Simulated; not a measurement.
# Ligand exchange: C3H9Al + C2H6Se → C2H7Al + C3H8Se

Species: C3H9Al `C[CH2][AlH][CH3]`, singlet; C2H6Se `CC[SeH]`, singlet; C2H7Al `C[CH2][AlH2]`, singlet; C3H8Se `CC[Se]C`, singlet. The partners trade CH3 for H: Al–CH3 and Se–H bonds give way to Al–H and Se–CH3.

Shapes, held fixed at every level: PBE0-D4/def2-TZVP. Flexible molecules stand in one conformer, not always the lowest. Programs: an electronic-structure code. The zero-point and thermal change to 298 K, harmonic and unscaled (PBE0-D4/def2-TZVP), is +1.1 kJ/mol.

(1) Estimate ΔH(298 K) of this reaction.

Results:

(1) The highest level, CCSD(T)/def2-TZVPP, gives ΔH(298 K) = +45.1 kJ/mol; the levels span +45.1 to +50.5. The column of differences is taken from that level and isn't an error. No measured value is set beside it here. Relativity is left out for Se unless named. Correlated rows may include outer-core shells of Se, which these sets cover unevenly. Core time is wall time times threads, on shared x86 and Arm servers, and rough.

| level | kind | ΔH(298 K) (kJ/mol) | less CCSD(T)/def2-TZVPP | core time (sum over the molecules) |
| --- | --- | --- | --- | --- |
| BHLYP-D4/def2-TZVPP | global hybrid | +46.3 | +1.2 | 35 s |
| r2SCAN0-D4/def2-TZVPP | global hybrid | +50.5 | +5.4 | 56 s |
| wB97M-V/def2-TZVPP | range-separated hybrid | +48.9 | +3.8 | 2.1 min |
| CCSD(T)/def2-SVP | coupled cluster or CI | +49.6 | +4.5 | 61 s |
| CCSD/def2-SVP | coupled cluster or CI | +50.4 | +5.3 | – |
| CCSD/def2-TZVPP | coupled cluster or CI | +45.3 | +0.2 | – |
| CCSD(T)/def2-TZVPP | coupled cluster or CI | +45.1 | 0.0 | 25 min |

Run times: 24 timed runs behind this (inputs of 9 to 13 atoms) needed 1.3 s to 4 min of wall time each (median 7 s), on 2 to 4 threads of Arm Neoverse V1 or Intel Xeon at 2.8 GHz (where recorded). Of these: BHLYP-D4/def2-TZVPP single point (4 runs), 1.5 to 4 s each; PBE0-D4/def2-TZVP vibrational analysis (4 runs), 58 s to 2.8 min each. This isn't a like-for-like benchmark. Some hosts were shared with other jobs. The program was a development build.
